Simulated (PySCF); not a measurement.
The PySCF input:
```python
from pyscf import gto, scf, dft

mol = gto.M(
    atom='''
C    -2.759445   -0.695571   -0.793422
C    -1.878656   -0.850476   -0.000328
Si   -0.196007   -0.057684   -0.047588
F    -0.192502    1.049702   -1.412621
Cl    0.443089    1.200663    1.527113
C     1.384541   -1.322407   -0.339757
C     2.667674   -0.545527   -0.602090
H    -2.926725    0.008185   -1.687542
H    -3.716835   -1.193869   -0.469661
H    -1.899318   -1.406275    1.132771
H     1.197826   -1.697317   -1.313570
H     1.333574   -1.959642    0.410743
H     2.986543   -0.177515    0.312095
H     3.492644   -1.283842   -0.667799
H     2.683068    0.161658   -1.370443
''',
    basis='sto-3g',
    charge=0,
    spin=0,
    verbose=3,
)

mf = dft.RKS(mol)
mf.xc = 'pbe'
mf.kernel()
g = mf.nuc_grad_method()
grad = g.kernel()
```

Task: Give the Mulliken (on the basis functions themselves) charges in atom order at the level PBE/STO-3G, gradient (PySCF).

Result: C1 -0.17, C2 -0.22, Si3 0.75, F4 -0.17, Cl5 -0.35, C6 -0.30, C7 -0.28, H8 0.10, H9 0.09, H10 0.07, H11 0.09, H12 0.10, H13 0.10, H14 0.08, H15 0.10

Task: Give the nuclear repulsion energy at the level PBE/STO-3G, gradient.

Result: 443.1719 Eh

Task: Estimate the total energy that PBE/STO-3G, gradient returns for this input.

Result: -994.345844 Ha
